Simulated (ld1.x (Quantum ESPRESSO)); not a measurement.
**hafnium (Hf): TM pseudisation with PBE, scalar-relativistic reference atom.**

ld1.x (Quantum ESPRESSO) 7.5 input, shortened:

```
&input
   title='Hf', zed=72., rel=1, dft='PBE', iswitch=3,
   config='[Xe] 4f14 5d2 6s0 6p0'
 /
 &inputp
   pseudotype=2, tm=.true., lloc=-1, rcloc=1.80,
   nlcc=.true., rcore=1.50
 /
3
6S  1  0   0.00   0.00  2.25  2.25  0.0
5P  2  1   6.00   0.00  2.00  2.00  0.0
5D  3  2   2.00   0.00  2.80  2.80  0.0
 &test
   configts(1)='5p6 5d2 6s0 6p0'
 /
```

All-electron outer shells of the reference configuration (PBE, scalar-relativistic, ld1.x):

```csv
shell,level (eV),outermost node (bohr),outermost maximum (bohr)
5p,-50.63,0.60,1.16
4f,-31.91,–,0.45
6s,-17.50,1.36,2.68
5d,-16.70,0.67,1.65
6p,-12.02,1.62,3.36
```

Problem. Estimate the cutoffs (Ry, on a coarse ladder) from which the occupation-weighted sum of valence levels, in a spherical-Bessel basis at the reference potential, stays within 10 and 1 mRy of its value at 400 Ry.

Solution. 25 Ry and 40 Ry.

Problem. Does the potential have ghost states?

Solution. Ghost state, extra bound levels that the all-electron valence spectrum of the same l lacks: s at -68.9 eV. A true bound ghost makes a file unfit for plane-wave use.

Problem. Tests: 5p6 5d2 6s2 6p0; 5p6 5d2 6s1 6p0; 5p6 5d1 6s0 6p0; 5p6 5d0 6s0 6p0; 5p6 5d2 6s0 6p2; 5p5 5d2 6s2 6p0; 5p6 5d2 6s1.5 6p0. Which has the largest error in its energy relative to the reference configuration, and how large is it?

Solution. 5p5 5d2 6s2 6p0, with -430 meV (all-electron minus pseudo) on +18.87 eV.

The run behind this needed 2.1 s on one thread (processor not recorded).
